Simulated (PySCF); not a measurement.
palladium atom (Pd), singlet (core potentials on Pd).

Here is a job for PySCF.
```python
from pyscf import gto, scf, dft, tdscf

mol = gto.Mole()
mol.atom = '''
    Pd    0.000000    0.000000    0.000000
'''
mol.basis = 'def2-svpd'
mol.ecp = {'Pd': 'def2-svpd'}
mol.charge = 0
mol.spin = 0
mol.verbose = 4
mol.build()

mf = dft.RKS(mol)
mf.xc = 'pbe0'
mf.kernel()
td = mf.TDA()
td.nstates = 5
td.singlet = False
td.kernel()
td.analyze(verbose=3)
```

Task: Estimate the HOMO-LUMO gap that PBE0/def2-SVPD, TDA triplets in PySCF returns for this input.

Result: 3.02 eV

Task: Estimate the HOMO energy that PBE0/def2-SVPD, TDA triplets returns for this input.

Result: -5.10 eV

Task: What number of basis functions does PBE0/def2-SVPD, TDA triplets give?

Result: 34

Task: Predict the lowest excitation energy found from PBE0/def2-SVPD, TDA triplets.

Result: 0.55 eV
